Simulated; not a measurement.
Input file for the program: U-PBE/cc-pV(T+d)Z on AlH6N (SMILES N.[AlH3]), a point of a bond scan (R = 1.219 Å). Files ending in .json are basis or fitting sets from the Basis Set Exchange.

Input:
```yaml
crystal:
  periodic: [false, false, false]
  atoms:
    - {symbol: Al, position_ang: [-0.64629367, -0.10850671, 0.47668646]}
    - {symbol: H, position_ang: [0.06707896, -0.81536488, 1.71784195]}
    - {symbol: H, position_ang: [-1.09282390, 1.41419768, 0.65274904]}
    - {symbol: H, position_ang: [-1.52516027, -1.02710612, -0.48912127]}
    - {symbol: N, position_ang: [1.00801484, 0.16923634, -0.74348094]}
    - {symbol: H, position_ang: [0.69466100, 0.71348307, -1.78843091]}
    - {symbol: H, position_ang: [1.44479821, -0.71874870, -0.97340799]}
    - {symbol: H, position_ang: [1.70493426, 0.75017962, -0.28634659]}
basis:
  gaussian:
    orbitals: cc-pV_T+d_Z.json
hamiltonian:
  xc: {name: PBE}
magnetization: {spin_polarized: true, initial_magnetization: 0}
```

It printed:

```
WARN dft: RAYON_NUM_THREADS=1 ignored (pool sized by the plan → 1); use --threads N
Functional definition: PBE
integrals: 0.05 GiB planned
821 factors; their error is unknown
mean field: 0.56 GiB planned
mean field evaluation 1: about -8172.2417 eV, gradient 4.2e1 eV
mean field evaluation 2: about -8157.3745 eV, gradient 6.8e1 eV
mean field evaluation 4: about -8179.4115 eV, gradient 1.5e0 eV
mean field evaluation 8: about -8179.4140 eV, gradient 1.8e-1 eV
mean field evaluation 16: about -8179.4140 eV, gradient 1.9e-5 eV
mean field -8179.41404466 eV, -300.5879219355 hartree, gradient 1.9e-5 eV, S^2 0.000000; 0 other end points of the search recorded, 0 dependent functions left out
reference -8179.41409193 eV, -300.5879236723 hartree; 13, 13 occupied and 140, 140 virtual orbitals, 821 factors
Total energy: -8179.41409193 eV, -300.5879236723 hartree
```

The run converged.

Cost: very roughly 1.8 core-seconds.
